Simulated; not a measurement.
Species: Lu4+. Configuration: [Kr] 4d10 4f13 5s1 5p6 5d1 (not the ground configuration).

Calculated with a radial shooting solver on a logarithmic mesh with Libxc functionals: scalar-relativistic Kohn-Sham, PBE, spin-polarised, spherical densities, finite nucleus; open shells are filled with parallel spins first (spin-orbit coupling, left out, can overturn this in heavy ions); Fermi nuclear charge, rms radius 5.37 fm.

Energy parts (eV):
part                      energy
total                 -396084.08
kinetic                432670.84
electron-nucleus      -972453.34
Hartree                151816.51
exchange-correlation    -8118.10

Orbitals (lengths in bohr, moments of r in powers of bohr):
| orbital | occ. | eigenvalue (eV) | <r^4> |
|---|---|---|---|
| 1s up | 1 | -63279.41 | 7.073e-07 |
| 1s down | 1 | -63279.28 | 7.073e-07 |
| 2s up | 1 | -10816.97 | 0.0001081 |
| 2s down | 1 | -10816.81 | 0.0001081 |
| 2p up | 3 | -9524.272 | 0.00008346 |
| 2p down | 3 | -9524.134 | 0.00008345 |
| 3s up | 1 | -2493.669 | 0.004025 |
| 3s down | 1 | -2493.067 | 0.004023 |
| 3p up | 3 | -2105.590 | 0.004287 |
| 3p down | 3 | -2104.982 | 0.004284 |
| 3d up | 5 | -1639.140 | 0.003335 |
| 3d down | 5 | -1638.635 | 0.003331 |
| 4s up | 1 | -540.0119 | 0.09637 |
| 4s down | 1 | -538.8153 | 0.09630 |
| 4p up | 3 | -412.4936 | 0.1280 |
| 4p down | 3 | -411.3029 | 0.1278 |
| 4d up | 5 | -245.9885 | 0.1937 |
| 4d down | 5 | -244.7436 | 0.1929 |
| 5s up | 1 | -109.9577 | 3.030 |
| 5s down | 0 | -107.8734 | 3.048 |
| 5p up | 3 | -78.4541 | 5.516 |
| 5p down | 3 | -76.4151 | 5.619 |
| 4f up | 7 | -62.4921 | 0.8152 |
| 4f down | 6 | -61.0234 | 0.8049 |
| 5d up | 1 | -41.2801 | 20.30 |
| 5d down | 0 | -39.6031 | 21.37 |
| 6s up | 0 | -36.2267 | 77.06 |
| 6s down | 0 | -35.1356 | 77.77 |
| 6p up | 0 | -28.3469 | 143.9 |

The highest occupied level is 5d up at -41.280 eV. The configuration is held as typed, so some empty levels lie below it. Summed over all electrons, <r^2> = 30.75 bohr^2, which gives a Langevin (diamagnetic) susceptibility term of -24.4 x 10^-6 cm^3/mol. The electron density at the nucleus is 1.176e+06 e/bohr^3 (large components only).

Run time: the run behind this needed 0.37 s of wall time on one thread of Arm Neoverse N1. The host was shared with other jobs.
